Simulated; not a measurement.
Results of a calculation; reference values are marked as such.
All-electron atom: the manganese ion Mn+ in [Ar] 3d5 5s1 (not the ground configuration).

Code: a radial shooting solver on a logarithmic mesh with Libxc functionals. Model: scalar-relativistic Kohn-Sham, PBE, spin-unpolarised, spherical densities, point nucleus.

Energy parts (eV):
total: -31501.471
kinetic: 31849.783
electron-nucleus: -74904.721
Hartree: 12958.717
exchange-correlation: -1405.250

Orbitals (lengths in bohr, moments of r in powers of bohr; r(max) is where P^2 peaks):
| orbital | occ. | eigenvalue (eV) | <r^4> | r(max) |
|---|---|---|---|---|
| 1s | 2 | -6442.589 | 0.00006400 | 0.03987 |
| 2s | 2 | -756.5885 | 0.01487 | 0.2324 |
| 2p | 6 | -642.8622 | 0.01150 | 0.1883 |
| 3s | 2 | -98.7390 | 1.140 | 0.7365 |
| 3p | 6 | -67.4693 | 1.630 | 0.7527 |
| 3d | 5 | -19.3940 | 7.529 | 0.7622 |
| 5s | 1 | -5.2397 | 2775 | 6.067 |

The highest occupied level is 5s at -5.240 eV. The density falls to 0.001 e/bohr^3 at r = 3.12 bohr.

Run time: the calculation behind this took 0.1 s of wall time on one thread (processor not recorded).
